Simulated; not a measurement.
Ru, configuration [Kr] 4d7 5s1 (the NIST ground configuration). Method: Dirac Kohn-Sham, HCTH/407, spin-unpolarised, spherical densities, finite nucleus; open shells are shared between the two j in proportion to 2j + 1; Fermi nuclear charge, rms radius 4.4809 fm; computed with a radial shooting solver on a logarithmic mesh with Libxc functionals.

Spin-orbit splittings of the eigenvalues, e(l+1/2) - e(l-1/2), with zeta = 2 splitting/(2l+1) and mean radii in bohr:

| shell | occ. | splitting (eV) | zeta (eV) | <r> j=l-1/2 | <r> j=l+1/2 |
|---|---|---|---|---|---|
| 2p | 6 | 130.9 | 87.29 | 0.1236 | 0.1284 |
| 3p | 6 | 22.29 | 14.86 | 0.3951 | 0.4057 |
| 3d | 10 | 4.360 | 1.744 | 0.3810 | 0.3845 |
| 4p | 6 | 3.387 | 2.258 | 1.105 | 1.136 |
| 4d | 7 | 0.3298 | 0.1319 | 1.662 | 1.689 |

The run behind this took 0.23 s of wall time on one thread (processor not recorded).
